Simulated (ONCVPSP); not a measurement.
**Configuration tests for hafnium (ONCV)**

- Element: Hf
- Generator: ONCVPSP 4.0.1
- Type: optimised norm-conserving Vanderbilt (ONCV)
- Functional: PBE
- Relativity: scalar-relativistic
- Frozen core: [Kr] 4d10 4f14
- Valence charge: 12
- Reference configuration: 5s2 5p6 5d2 6s2
- Partial waves: 5s+6s: rc 1.80 bohr, ncon 4, nbas 8, qcut 6.8 1/bohr, 2 projectors; 5p: rc 1.30 bohr, ncon 4, nbas 9, qcut 5.6 1/bohr, 2 projectors, debl 2.9 Ha; 5d: rc 2.65 bohr, ncon 3, nbas 7, qcut 4.9 1/bohr, 2 projectors, debl 1.5 Ha
- Local potential: polynomial inside 1.05 bohr (lpopt 4, dvloc0 0 Ha)
- Core correction: Teter function, fcfact 4, rcfact 1.75

Energies are relative to the spin-unpolarised reference configuration 5s2 5p6 5d2 6s2; without spin polarisation the order of configurations can differ from experiment. Not all tests gave a result: 1 of 4 tests not solved or not reliable.

```
valence configuration  charge  ΔE all-electron (eV)  error AE − PS (meV)
      5s2 5p6 5d2 6s1      +1                 7.977                 -9.3
      5s2 5p6 5d2 6s0      +2                22.157                  -60
  5s2 5p6 5d1 6s2 6p1       0                 1.962                 -9.5
```

Levels in the configuration 5s2 5p6 5d2 6s1:

```tsv
level	all-electron (eV)	pseudo (eV)
5s	-73.944	-73.989
5p	-42.514	-42.530
5d	-9.207	-9.217
6s	-10.975	-10.993
```

Note: no bound ghost flagged; GHOST(+) flagged for s at 133.7 eV.

Time and hardware: the ONCVPSP run behind this took 10 s of wall time on one thread (processor not recorded). The command was `oncvpsp.x < Hf.dat > Hf.out`.
